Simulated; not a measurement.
PBE against B3LYP (VWN5) for [Mo(O)F4]+, multiplicity 2. Each level is taken at its own relaxed geometries (where no basis is named, def2-TZVP with def2 ECPs; DFT functionals carry a dispersion term only where D3 is named).

The structure compared is the lowest at B3LYP (VWN5) among those that both levels reach and that pass the checks made (modes over 15 cm⁻¹, clear bonding, no singlet with degenerate open orbitals and, where defined, T1 under 0.022 for singlets or 0.03 for open shells and <S²> within 0.1 of the pure value). Its geometry at B3LYP (VWN5):

```xyz
6

Mo    -0.0276     0.0283    -0.1115
O      0.3985    -0.4077     1.6079
F     -1.6138     0.7397    -0.4843
F      0.7206     1.5705     0.4490
F      1.1419    -0.2572    -1.4198
F     -0.6196    -1.6737    -0.0412
```
Charge +1, spin multiplicity 2.

```
quantity                                 PBE  B3LYP (VWN5)  PBE − B3LYP (VWN5)
-------------------------------------  -----  ------------  ------------------
mean F–Mo bond (Å)                     1.807         1.791              +0.017
mean O–Mo bond (Å)                     1.812         1.824              -0.012
highest mode (cm⁻¹)                      801           830                 -29
harmonic zero-point energy (kcal/mol)   7.24          7.66               -0.42
```

The ab initio and DFT runs are unrestricted. Only some starts were tried; other isomers or loose complexes may lie lower. Modes are matched by rank, not by symmetry. 

B3LYP (VWN5) is itself an approximate functional, so these are differences between two approximations. Differences are taken before rounding.
Like structures have the same bonds, angles within 12° and torsions within 30°; open shells and d-metal species must also agree within 0.045 Å and 12 % in the top mode, and such a diatomic may not be both longer by over 0.015 Å and stiffer by over 3 % at one level, to screen out the grossest mismatches of electronic state.
Spin–orbit coupling is left out, which matters for heavy atoms. The multiplicity was held at 2; other spin states were not compared, and one may lie lower.
Bonds are judged by distance (1.2 times the sum of covalent radii, 1.32 for bridging hydrogen, 1.5 where pieces are held stiffly; atoms across a flat four-ring of two O, N, S or halogen bridges, and doubly bridged s-block atoms, are not joined).
